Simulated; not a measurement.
The numbers below are computed, except where a source is named.
Task: The mean radii <r> (bohr) of the occupied orbitals of an atom or ion are listed with their occupations. Level of theory: Dirac Kohn-Sham, PBE, spin-unpolarised, spherical densities, point nucleus (a radial shooting solver on a logarithmic mesh with Libxc functionals).

| orbital | occ. | <r> |
|---|---|---|
| 1s1/2 | 2 | 0.01216 |
| 2s1/2 | 2 | 0.05020 |
| 2p1/2 | 2 | 0.04023 |
| 2p3/2 | 4 | 0.05148 |
| 3s1/2 | 2 | 0.1313 |
| 3p1/2 | 2 | 0.1228 |
| 3p3/2 | 4 | 0.1430 |
| 3d3/2 | 4 | 0.1227 |
| 3d5/2 | 6 | 0.1285 |
| 4s1/2 | 2 | 0.2835 |
| 4p1/2 | 2 | 0.2808 |
| 4p3/2 | 4 | 0.3193 |
| 4d3/2 | 4 | 0.3133 |
| 4d5/2 | 6 | 0.3243 |
| 4f5/2 | 6 | 0.3076 |
| 4f7/2 | 8 | 0.3129 |
| 5s1/2 | 2 | 0.5778 |
| 5p1/2 | 2 | 0.5961 |
| 5p3/2 | 4 | 0.6770 |
| 5d3/2 | 4 | 0.7415 |
| 5d5/2 | 6 | 0.7691 |
| 6s1/2 | 2 | 1.264 |
| 6p1/2 | 2 | 1.399 |
| 6p3/2 | 4 | 1.642 |
| 5f5/2 | 4.28571 | 1.078 |
| 5f7/2 | 5.71429 | 1.110 |

Name the element and its charge. Open shells, if any, are shared by 2j + 1.

Result: Z = 99, einsteinium, charge +3: Es3+ in [Rn] 5f10. The 1s radius gives Z: for a bare nucleus <r> = (2 gamma + 1)/(2Z) with gamma = sqrt(1 - (Z/c)^2), 0.01203 bohr for Z = 99, and screening makes it slightly larger (0.01216 here). The occupations add up to 96, and the charge is Z minus that.

Time and hardware: the calculation behind this took 0.23 s of wall time on one thread (processor not recorded).
